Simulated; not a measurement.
Bh11+, configuration [Rn] 5f10. Method: scalar-relativistic Kohn-Sham, BLYP, spin-polarised, spherical densities, finite nucleus; open shells are filled with parallel spins first (spin-orbit coupling, left out, can overturn this in heavy ions); Fermi nuclear charge, rms radius 5.97 fm (estimated from 0.836 A^(1/3) + 0.57 fm); computed with a radial shooting solver on a logarithmic mesh with Libxc functionals.

Normalised radial functions P(r) = r R(r), r in bohr:

```
   r/bohr * 5d down, o 5f up, + 6p up (the largest magnitude, 1.48, reaches the edge; | marks zero, & curves that meet)
 0.002236                             &
 0.002582                             &
 0.002982                             &+
 0.003444                             &+
 0.003946                             &+
 0.004557                             &+
 0.005263                             &+
 0.006078                             &+
 0.006963                             & +
 0.008042                             & +
 0.009287                             & +
  0.01073                             o* +
  0.01239                             o* +
  0.01419                             o*  +
  0.01639                             o*  +
  0.01893                             o * +
  0.02186                             o  * +
  0.02504                             o  *+
  0.02892                             o   &
   0.0334                             o   + *
  0.03858                             |o+    *
   0.0442                             |&      *
  0.05104                            +| o       *
  0.05895                          +  | o        *
  0.06808                         +   |  o       *
  0.07799                       +     |    o     *
  0.09007                       +     |     o   *
    0.104                        +    |      *o
   0.1201                          +  | *       o
   0.1376                          *  +           o
    0.159                    *        |   +        o
   0.1836                *            |      +     o
    0.212             *               |       +   o
   0.2448              *              |      +  o
   0.2805                   *         |  +  o
    0.324                           & o
   0.3741                     + o     |       *
   0.4321                o+           |                *
    0.495           o     +           |                       *
   0.5717       o              +      |                          *
   0.6603      o                      +                         *
   0.7625      o                      |        +            *
   0.8736         o                   |               +*
    1.009             o               |          *        +
    1.165                 o           |      *             +
    1.346                     o       |  *              +
    1.542                        o    | *           +
     1.78                          o  |*       +
    2.056                            o*    +
    2.375                             & +
    2.721                             &+
    3.142                             &
    3.629                             &
```

5d down: eigenvalue -393.46 eV, 2 radial nodes at r = 0.127, 0.336 bohr, <r> = 0.637 bohr, 90 % of the charge inside 0.917 bohr. 5f up: eigenvalue -221.60 eV, 1 radial node at r = 0.325 bohr, <r> = 0.760 bohr, 90 % of the charge inside 1.14 bohr. 6p up: eigenvalue -207.94 eV, 4 radial nodes at r = 0.0484, 0.137, 0.307, 0.659 bohr, <r> = 1.17 bohr, 90 % of the charge inside 1.63 bohr.

The calculation behind this took 0.35 s of wall time on one thread (processor not recorded).
